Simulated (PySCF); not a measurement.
Intended: CH3Mg (SMILES [CH3][Mg]), doublet, at a GFN2-xTB geometry (such geometries of metal compounds can be far from the true shape) (the spin is typed, not shown lowest), HF/cc-pVDZ (PySCF).

Here is a job for PySCF.
```python
from pyscf import gto, scf

mol = gto.Mole()
mol.atom = '''
    Mg   -0.700419   -0.423454   -0.556852
    C     0.841486    0.508739    0.669003
    H     1.390797   -0.243239    1.246445
    H     0.402423    1.222356    1.375140
    H     1.562897    1.049899    0.046616
'''
mol.basis = 'cc-pvdz'
mol.charge = 0
mol.spin = 1
mol.verbose = 4
mol.build()

mf = scf.UHF(mol)
mf.max_cycles = 200
mf.conv_tol = 1e-2
mf.kernel()
mf.analyze()
```

What the program printed (banner, timings and long lists left out):

```
PySCF version 2.14.0

[INPUT] verbose = 4
[INPUT] num. atoms = 5
[INPUT] num. electrons = 21
[INPUT] charge = 0
[INPUT] spin (= nelec alpha-beta = 2S) = 1
[INPUT] symmetry False subgroup None
[INPUT] Mole.unit = angstrom
[INPUT] Symbol           X                Y                Z      unit          X                Y                Z       unit  Magmom
[...]
nuclear repulsion = 33.9562266437011
number of shells = 19
number of NR pGTOs = 88
number of NR cGTOs = 47
basis = cc-pvdz
ecp = {}

******** <class 'pyscf.scf.uhf.UHF'> ********
method = UHF
initial guess = minao
damping factor = 0
level_shift factor = 0
DIIS = <class 'pyscf.scf.diis.CDIIS'>
diis_start_cycle = 1
diis_space = 8
diis_damp = 0
SCF conv_tol = 0.01
SCF conv_tol_grad = None
SCF max_cycles = 50
direct_scf = True
direct_scf_tol = 1e-13
number electrons alpha = 11  beta = 10
<class 'pyscf.scf.uhf.UHF'> does not have attributes  max_cycles
Set gradient conv threshold to 0.1
init E= -239.142442341454

cycle= 1 E= -239.161801263376  delta_E= -0.0194  |g|= 0.124  |ddm|= 1.23
cycle= 2 E= -239.182161806863  delta_E= -0.0204  |g|= 0.0459  |ddm|= 0.274
cycle= 3 E= -239.18823936308  delta_E= -0.00608  |g|= 0.0253  |ddm|= 0.159
Extra cycle  E= -239.18975289465  delta_E= -0.00151  |g|= 0.0138  |ddm|= 0.0625
converged SCF energy = -239.18975289465  <S^2> = 0.77869196  2S+1 = 2.0284891
**** SCF Summaries ****
Total Energy =                        -239.189752894650042
Nuclear Repulsion Energy =              33.956226643701143
One-electron Energy =                 -399.824558841721739
Two-electron Energy =                  126.678579303370526
Two-electron Coulomb Energy =          148.954482565945881
DFT Exchange-Correlation Energy =      -22.275903262575355
**** MO energy ****
                             alpha | beta                alpha | beta
[...]
To work with the spin densities directly, `use mulliken_meta_spin()` only printing them here.

 ** Mulliken spin pop alpha/beta on meta-lowdin orthogonal AOs **
 ** Mulliken Spin Density (per AO)  **
spin_pop of  0 Mg 1s        0.00000
spin_pop of  0 Mg 2s        0.00000
spin_pop of  0 Mg 3s        0.52804
spin_pop of  0 Mg 4s        0.00768
spin_pop of  0 Mg 2px      -0.00000
spin_pop of  0 Mg 2py      -0.00001
spin_pop of  0 Mg 2pz      -0.00000
spin_pop of  0 Mg 3px       0.04347
spin_pop of  0 Mg 3py       0.01584
spin_pop of  0 Mg 3pz       0.02745
spin_pop of  0 Mg 4px      -0.00022
spin_pop of  0 Mg 4py      -0.00008
spin_pop of  0 Mg 4pz      -0.00014
spin_pop of  0 Mg 3dxy      0.00197
spin_pop of  0 Mg 3dyz      0.00124
spin_pop of  0 Mg 3dz^2    -0.00000
spin_pop of  0 Mg 3dxz      0.00342
spin_pop of  0 Mg 3dx2-y2    0.00054
spin_pop of  1 C 1s       -0.00000
spin_pop of  1 C 2s        0.07864
spin_pop of  1 C 3s        0.00776
spin_pop of  1 C 2px       0.13562
spin_pop of  1 C 2py       0.05595
spin_pop of  1 C 2pz       0.08942
spin_pop of  1 C 3px       0.00872
spin_pop of  1 C 3py       0.00324
spin_pop of  1 C 3pz       0.00554
spin_pop of  1 C 3dxy      0.00031
spin_pop of  1 C 3dyz      0.00016
spin_pop of  1 C 3dz^2    -0.00000
spin_pop of  1 C 3dxz      0.00061
spin_pop of  1 C 3dx2-y2    0.00010
spin_pop of  2 H 1s       -0.00660
spin_pop of  2 H 2s        0.00152
spin_pop of  2 H 2px      -0.00007
spin_pop of  2 H 2py       0.00010
spin_pop of  2 H 2pz      -0.00005
spin_pop of  3 H 1s       -0.00660
spin_pop of  3 H 2s        0.00152
spin_pop of  3 H 2px       0.00009
spin_pop of  3 H 2py      -0.00004
spin_pop of  3 H 2pz      -0.00006
spin_pop of  4 H 1s       -0.00660
spin_pop of  4 H 2s        0.00152
spin_pop of  4 H 2px      -0.00008
spin_pop of  4 H 2py      -0.00004
spin_pop of  4 H 2pz       0.00010
 ** Mulliken Spin Density (per atom)  **
spin density of  0 Mg =      0.62921
spin density of  1 C =      0.38606
spin density of  2 H =     -0.00509
spin density of  3 H =     -0.00509
spin density of  4 H =     -0.00509
 ** Mulliken pop alpha/beta on meta-lowdin orthogonal AOs **
 ** Mulliken pop       alpha | beta **
In total            11.00000 | 10.00000
 ** Mulliken atomic charges   ( Nelec_alpha | Nelec_beta ) **
charge of  0Mg =      0.58473  (     6.02224      5.39303 )
charge of  1C =     -0.80738  (     3.59672      3.21066 )
charge of  2H =      0.07422  (     0.46035      0.46544 )
charge of  3H =      0.07422  (     0.46035      0.46544 )
charge of  4H =      0.07422  (     0.46035      0.46544 )
Dipole moment(X, Y, Z, Debye): -0.60226, -0.36411, -0.47881
```

Question: Diagnose this run.

Answer: mf.max_cycles is no attribute (max_cycle is), and conv_tol is loose. The run ends without an error, but with the wrong result: -239.18975 Eh against -239.19111 Eh for the correct input (0.85 kcal/mol). Signs: <S^2> 0.78 in place of 0.77. Mend: drop both lines.
```diff
 mf = scf.UHF(mol)
-mf.max_cycles = 200
-mf.conv_tol = 1e-2
 mf.kernel()
```
